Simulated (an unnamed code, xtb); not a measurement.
## Two conformers of CHBClF3

Structure I is `FB(Cl)C(F)F`, a singlet and structure II is `FB(Cl)C(F)F`, a singlet. Both are isolated molecules in the gas phase, relaxed with PBE0-D3(BJ)/def2-SVP.

I (Å):

```xyz
7

C     0.0685   -0.6537   -0.2090
B     0.8554    0.6923   -0.5711
Cl    0.5267    1.5997   -2.0133
F     1.7913    1.0967    0.2561
F     0.9138   -1.6887   -0.4791
F    -1.0501   -0.8107   -0.9442
H    -0.2081   -0.7160    0.8610
```

II (Å):

```xyz
7

C    -1.1753    3.1242    0.2583
B     0.1498    3.8107    0.8377
Cl    1.6734    2.9733    0.7653
F     0.0805    4.9848    1.4112
F    -2.1858    4.0215    0.1940
F    -0.9475    2.6419   -0.9884
H    -1.5102    2.2778    0.8912
```

Estimate E(II) − E(I) at the level CCSD(T)/def2-SVP + ΔMP2/def2-TZVPP.

Too close to call at this level: CCSD(T)/def2-SVP + ΔMP2/def2-TZVPP gives E(II) − E(I) = +0.15 kcal/mol.

Level by level:

| level | geometry | E(II) − E(I) (kcal/mol) | departure from the last row (kcal/mol) | job, with rough time for the two |
| --- | --- | --- | --- | --- |
| PBE0-D3(BJ)/def2-SVP | PBE0-D3(BJ)/def2-SVP | −0.14 | −0.29 | optimisation, 2.8 min |
| HF/def2-SVP | PBE0-D3(BJ)/def2-SVP | −0.21 | −0.37 | part of the CCSD(T) run |
| MP2/def2-SVP | PBE0-D3(BJ)/def2-SVP | −0.03 | −0.18 | part of the CCSD(T) run |
| CCSD(T)/def2-SVP | PBE0-D3(BJ)/def2-SVP | 0.00 | −0.16 | single point |
| CCSD(T)/def2-SVP + ΔMP2/def2-TZVPP | PBE0-D3(BJ)/def2-SVP | +0.15 |  | single point, 42 s |

The largest departure from CCSD(T)/def2-SVP + ΔMP2/def2-TZVPP is that of HF/def2-SVP, 0.37 kcal/mol. Levels run at GFN2-xTB geometries aren't shown. The last row adds to CCSD(T) the change of the MP2 difference between the two basis sets, here +0.16 kcal/mol.

With harmonic frequencies from PBE0-D3(BJ)/def2-SVP (ideal gas, rigid rotor, one conformer each, 298.15 K, 1 atm): on the last row, ΔE + ΔZPE = +0.13 kcal/mol. A mode under 50 cm⁻¹ makes harmonic enthalpies and free energies unreliable, so none is given.

The correlated steps freeze 10 core orbitals. Run with the unnamed code; the last row on 1 thread of Arm Neoverse V1 on a shared host.

Hardware: 14 timed runs behind this (inputs of 7 atoms), on one thread of Arm Neoverse V1. The machines were shared, so the times are rough. The unnamed code was a development build.
